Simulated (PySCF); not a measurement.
Geometry (Å), atoms numbered from 1 in this order:
```xyz
31

In   -0.0344    0.1731   -0.7942
S    -0.1582   -0.0986    1.9839
C     1.1335    1.0656    2.4633
C     0.6946   -1.6723    2.2024
H     2.0370    0.9211    1.8542
H     1.3690    0.9607    3.5319
H     0.7336    2.0723    2.2791
H     1.6178   -1.7050    1.6071
H     0.9159   -1.8434    3.2654
H     0.0096   -2.4535    1.8460
C     2.1607    0.0580   -0.9819
C     2.6353   -0.2822   -2.3919
H     2.5354   -0.7006   -0.2710
H     2.5911    1.0213   -0.6583
H     3.7357   -0.3494   -2.4676
H     2.2334   -1.2488   -2.7391
H     2.3154    0.4747   -3.1274
C    -0.9920    2.1513   -0.8145
C    -2.2472    2.2656    0.0432
H    -1.2260    2.3913   -1.8662
H    -0.2375    2.8946   -0.5036
H    -2.6915    3.2773    0.0160
H    -3.0318    1.5636   -0.2827
H    -2.0497    2.0347    1.1041
C    -1.1841   -1.6657   -1.1531
C    -2.5126   -1.7484   -0.4098
H    -0.5360   -2.5195   -0.8881
H    -1.3490   -1.7520   -2.2411
H    -3.0415   -2.7029   -0.5845
H    -2.3872   -1.6513    0.6828
H    -3.2010   -0.9423   -0.7110
```

Geometry: PBE0-D3(BJ)/def2-SVP; GIAO absolute shieldings from PySCF 2.14.0 with density-fitted response routines, gas phase, scalar relativity only through the core potential, averaged over equivalent atoms.

At PBE0/pcSseg-1 (def2-TZVP on In) (315 basis functions):
```
                              atoms  σ (ppm)
                                 S2    594.5
                              C3/C4    164.1
                        C12/C19/C26    169.2
                        C11/C18/C25    179.1
                 H5/H6/H7/H8/H9/H10    29.25
H15/H16/H17/H22/H23/H24/H29/H30/H31    30.02
            H13/H14/H20/H21/H27/H28    30.86
```

Q: What do these become at wB97X-D/pcSseg-1 (def2-TZVP on In)?

A: 
```
                              atoms  σ at wB97X-D/pcSseg-1 (def2-TZVP on In)  change
                                 S2                                    597.6    +3.1
                              C3/C4                                    164.6    +0.5
                        C12/C19/C26                                    169.6    +0.4
                        C11/C18/C25                                    181.2    +2.1
                 H5/H6/H7/H8/H9/H10                                    29.39   +0.14
H15/H16/H17/H22/H23/H24/H29/H30/H31                                    30.18   +0.16
            H13/H14/H20/H21/H27/H28                                    31.06   +0.20
```

The largest change is at S2 (sulfur bonded to 2 C, In). Cost: 315 basis functions. The order of the carbon signals is the same at both levels.

In is described by an effective core potential, so it has no shielding of its own here; spin–orbit effects on the atoms bonded to it, which can be large, are absent, and the values of these neighbours are rough.

Wall time of the runs with 31 atoms in the input: PBE0/pcSseg-1 In:def2-TZVP NMR shielding, 2 min; wB97X-D/pcSseg-1 In:def2-TZVP NMR shielding, 2.4 min. They ran on 2 threads of Intel Xeon Platinum 8259CL. This isn't a like-for-like benchmark. The hosts were shared, so the times are rough.
